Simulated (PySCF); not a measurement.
H₈NSi₃, charge +1, singlet, at a GFN2-xTB geometry (a state made from the parent by changing its charge); HF/6-31G (PySCF).

PySCF was given this input:
```python
from pyscf import gto, scf, solvent

mol = gto.Mole()
mol.atom = '''
    Si   -1.548682    0.901512   -0.064073
    N    -0.109976    0.064019   -0.004550
    Si   -0.015795   -1.760424    0.177840
    Si    1.532064    0.877780   -0.115107
    H    -1.519371    2.345031   -0.197841
    H    -2.796159    0.167105    0.019295
    H     0.742413   -2.203795   -0.984698
    H    -1.413450   -2.188042    0.174039
    H     0.659822   -1.959860    1.453618
    H     2.218322    0.480306    1.107193
    H     1.215687    2.303162   -0.182221
    H     2.116351    0.343808   -1.338759
'''
mol.basis = '6-31g'
mol.charge = 1
mol.spin = 0
mol.verbose = 4
mol.build()

mf = scf.RHF(mol)
mf.kernel()
```

It wrote (shortened):

```
PySCF version 2.14.0

[INPUT] verbose = 4
[INPUT] num. atoms = 12
[INPUT] num. electrons = 56
[INPUT] charge = 1
[INPUT] spin (= nelec alpha-beta = 2S) = 0
[INPUT] symmetry False subgroup None
[INPUT] Mole.unit = angstrom
[INPUT] Symbol           X                Y                Z      unit          X                Y                Z       unit  Magmom
[INPUT]  1 Si    -1.548682000000   0.901512000000  -0.064073000000 AA   -2.926584834044   1.703610778009  -0.121080421979 Bohr   0.0
[INPUT]  2 N     -0.109976000000   0.064019000000  -0.004550000000 AA   -0.207824520275   0.120978376769  -0.008598253867 Bohr   0.0
[INPUT]  3 Si    -0.015795000000  -1.760424000000   0.177840000000 AA   -0.029848224138  -3.326719223111   0.336068893993 Bohr   0.0
[INPUT]  4 Si     1.532064000000   0.877780000000  -0.115107000000 AA    2.895181365306   1.658763797621  -0.217520705020 Bohr   0.0
[INPUT]  5 H     -1.519371000000   2.345031000000  -0.197841000000 AA   -2.871195071607   4.431466343615  -0.373865306210 Bohr   0.0
[INPUT]  6 H     -2.796159000000   0.167105000000   0.019295000000 AA   -5.283974710738   0.315782684045   0.036462265573 Bohr   0.0
[INPUT]  7 H      0.742413000000  -2.203795000000  -0.984698000000 AA    1.402957241317  -4.164568984686  -1.860809535407 Bohr   0.0
[INPUT]  8 H     -1.413450000000  -2.188042000000   0.174039000000 AA   -2.671033390766  -4.134800129046   0.328886044993 Bohr   0.0
[INPUT]  9 H      0.659822000000  -1.959860000000   1.453618000000 AA    1.246882870963  -3.703598642490   2.746939909738 Bohr   0.0
[INPUT] 10 H      2.218322000000   0.480306000000   1.107193000000 AA    4.192021036097   0.907646795985   2.092291537036 Bohr   0.0
[INPUT] 11 H      1.215687000000   2.303162000000  -0.182221000000 AA    2.297315483194   4.352345400506  -0.344347784144 Bohr   0.0
[INPUT] 12 H      2.116351000000   0.343808000000  -1.338759000000 AA    3.999323773449   0.649702959434  -2.529887856797 Bohr   0.0

nuclear repulsion = 277.317751018761
number of shells = 42
number of NR pGTOs = 192
number of NR cGTOs = 64
basis = 6-31g
ecp = {}

******** <class 'pyscf.scf.hf.RHF'> ********
method = RHF
initial guess = minao
damping factor = 0
level_shift factor = 0
DIIS = <class 'pyscf.scf.diis.CDIIS'>
diis_start_cycle = 1
diis_space = 8
diis_damp = 0
SCF conv_tol = 1e-09
SCF conv_tol_grad = None
SCF max_cycles = 50
direct_scf = True
direct_scf_tol = 1e-13
Set gradient conv threshold to 3.16228e-05
Initial guess from minao.
init E= -925.695295719884
  HOMO = -0.30775277297574  LUMO = -0.0280394079406197  gap/eV = 7.61139
cycle= 1 E= -925.409511568954  delta_E= 0.286  |g|= 0.34  |ddm|= 2.91
  HOMO = -0.612855797577663  LUMO = -0.201441922857568  gap/eV = 11.19514
cycle= 2 E= -925.467297629726  delta_E= -0.0578  |g|= 0.0791  |ddm|= 0.834
  HOMO = -0.598977248311387  LUMO = -0.16136107868271  gap/eV = 11.90814
cycle= 3 E= -925.469730624892  delta_E= -0.00243  |g|= 0.0455  |ddm|= 0.156
  HOMO = -0.588799195129826  LUMO = -0.156307368267331  gap/eV = 11.76870
cycle= 4 E= -925.470268357251  delta_E= -0.000538  |g|= 0.0115  |ddm|= 0.0539
  HOMO = -0.591691077015067  LUMO = -0.158530279806725  gap/eV = 11.78691
cycle= 5 E= -925.470316513539  delta_E= -4.82e-05  |g|= 0.00187  |ddm|= 0.0197
  HOMO = -0.591557255796243  LUMO = -0.158397946226124  gap/eV = 11.78687
cycle= 6 E= -925.470319894299  delta_E= -3.38e-06  |g|= 0.000636  |ddm|= 0.00508
  HOMO = -0.591449445957415  LUMO = -0.158278663022128  gap/eV = 11.78718
cycle= 7 E= -925.470320350722  delta_E= -4.56e-07  |g|= 0.000171  |ddm|= 0.00198
  HOMO = -0.591451772395517  LUMO = -0.158259141250621  gap/eV = 11.78777
cycle= 8 E= -925.470320382134  delta_E= -3.14e-08  |g|= 3.72e-05  |ddm|= 0.000589
  HOMO = -0.591449746317944  LUMO = -0.158263937675815  gap/eV = 11.78759
cycle= 9 E= -925.470320383851  delta_E= -1.72e-09  |g|= 8.26e-06  |ddm|= 0.000141
  HOMO = -0.591450335902273  LUMO = -0.158263392236355  gap/eV = 11.78762
cycle= 10 E= -925.470320383909  delta_E= -5.8e-11  |g|= 1.61e-06  |ddm|= 2.86e-05
  HOMO = -0.591450042751381  LUMO = -0.158263283978599  gap/eV = 11.78761
Extra cycle  E= -925.470320383911  delta_E= -2.05e-12  |g|= 6.55e-07  |ddm|= 2.97e-06
converged SCF energy = -925.470320383911
```
